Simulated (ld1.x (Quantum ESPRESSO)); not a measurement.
Plane-wave convergence, TM potential for Pu (Z = 94)

```json
{
  "Element": "Pu (Z = 94)",
  "Generator": "ld1.x (Quantum ESPRESSO) 7.5",
  "Type": "norm-conserving Troullier–Martins (Kleinman–Bylander form)",
  "Functional": "PBEsol",
  "Relativity": "scalar-relativistic",
  "Frozen core": "[Xe] 4f14 5d10 6s2",
  "Valence charge": "14",
  "Reference configuration": "5f6 6p6 6d0 7s0 7p0 (charge +2)",
  "Partial waves": "6p (bound): rc 2.74 bohr; 6d (bound, empty): rc 5.06 bohr; 5f (bound): rc 1.88 bohr; 7s (bound, empty): rc 3.86 bohr",
  "Local potential": "the s channel",
  "Core correction": "a·sin(br)/r model core inside 1.00 bohr"
}
```

The pseudo-atom Hamiltonian at the reference potential is diagonalised in spherical Bessel functions j_l(qr) that vanish at 20 bohr, with q² up to the cutoff. All-electron valence levels (Ry): 6p -2.6294, 7p -0.7021, 6d -0.9623, 5f -1.1193, 7s -1.0624.

Problem. How do the lowest levels (Ry) of each channel move with the cutoff, and are there ghosts?

Solution.

| cutoff (Ry) | p #1 | p #2 | p #3 | d #1 | d #2 | f #1 | f #2 | s #1 | Σ f·Δε (mRy) |
| --- | --- | --- | --- | --- | --- | --- | --- | --- | --- |
| 8 | -2.6152 | -0.6605 | -0.3071 | -0.9617 | -0.3685 | -0.2975 | -0.1652 | -1.0618 | 5016.4 |
| 15 | -2.6283 | -0.6606 | -0.3072 | -0.9622 | -0.3686 | -0.2981 | -0.1656 | -1.0624 | 4934.1 |
| 21 | -2.6294 | -0.6606 | -0.3072 | -0.9623 | -0.3686 | -0.2994 | -0.1667 | -1.0624 | 4919.9 |
| 35 | -2.6294 | -0.6606 | -0.3072 | -0.9623 | -0.3686 | -0.3313 | -0.1988 | -1.0624 | 4727.8 |
| 50 | -2.6294 | -0.6606 | -0.3072 | -0.9623 | -0.3686 | -0.8672 | -0.2821 | -1.0624 | 1512.5 |
| 70 | -2.6294 | -0.6606 | -0.3072 | -0.9623 | -0.3686 | -1.0990 | -0.2854 | -1.0624 | 121.4 |
| 90 | -2.6294 | -0.6606 | -0.3072 | -0.9623 | -0.3686 | -1.1185 | -0.2856 | -1.0624 | 4.8 |
| 120 | -2.6294 | -0.6606 | -0.3072 | -0.9623 | -0.3686 | -1.1192 | -0.2856 | -1.0624 | 0.7 |
| 400 | -2.6294 | -0.6606 | -0.3072 | -0.9623 | -0.3686 | -1.1193 | -0.2856 | -1.0624 | 0.0 |

Result: no extra level below or beside the all-electron valence levels (p, d, f, s tested); 10 mRy is reached at 90 Ry and 1 mRy at 100 Ry.

Its largest configuration-test error is -1437 meV.

Timing: the run behind this needed 2.6 s of wall time on one thread (processor not recorded).
